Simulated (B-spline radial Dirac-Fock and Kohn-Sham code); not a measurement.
**The Am-like isoelectronic sequence (95 electrons), Z = 95 to 103**

These are calculated numbers from an atomic code on a B-spline grid; the model is Dirac-Fock (average of configuration) total-energy differences with a finite nucleus, the Breit interaction including its frequency dependence, and self-energy and vacuum-polarisation corrections. Binding energies in eV, tabulated ground configurations. Correlation energy is missing from these numbers.

| ion | configuration | 3p3/2 | 4p1/2 | 4p3/2 | 5d5/2 | outermost level | NIST ionisation energy |
| --- | --- | --- | --- | --- | --- | --- | --- |
| Am | [Rn] 5f7 7s2 | 4712.0 | 1452.5 | 1174.5 | 116.6 | 4.81 (5f) | – |
| Cm⁺ | [Rn] 5f7 7s2 | 4864.3 | 1526.4 | 1230.9 | 135.9 | 11.91 (7s) | – |
| Bk²⁺ | [Rn] 5f9 | ? | ? | ? | ? | ? | ? |
| Cf³⁺ | [Rn] 5f9 | 5163.1 | 1666.9 | 1333.8 | 164.6 | 37.42 (5f) | 37.7 ± 0.4 |
| Es⁴⁺ | [Rn] 5f9 | 5326.6 | 1750.6 | 1397.1 | 188.7 | 55.80 (5f) | 54.1 ± 1.9 |
| Fm⁵⁺ | [Rn] 5f9 | 5494.2 | 1838.0 | 1462.9 | 214.5 | 75.89 (5f) | 74 ± 2 |
| Md⁶⁺ | [Rn] 5f9 | 5665.7 | 1929.0 | 1531.2 | 241.9 | 97.56 (5f) | 96 ± 2 |
| No⁷⁺ | [Rn] 5f9 | 5841.1 | 2023.5 | 1601.7 | 270.7 | 120.5 (6p3/2) | – |
| Lr⁸⁺ | [Rn] 5f9 | 6020.2 | 2121.6 | 1674.6 | 301.0 | 140.0 (6p3/2) | – |

Task: Fill in the row of Bk²⁺.

Result: 3p3/2 5003.9, 4p1/2 1587.1, 4p3/2 1273.3, 5d5/2 142.5, outermost 20.97 (5f), NIST 21.6 ± 0.4 eV.

NIST's values are for the lowest levels; a dash marks a value that is missing or belongs to another shell. Their kind here: measured, semi-empirical, theoretical. Where a p, d or f shell is open in either ion the computed value averages over both j values and all terms, while the table refers to the lowest levels; that difference holds spin-orbit splitting (largest in heavy or highly charged ions), term energies where several electrons share open shells, and correlation, and it can reach 10 % or more.
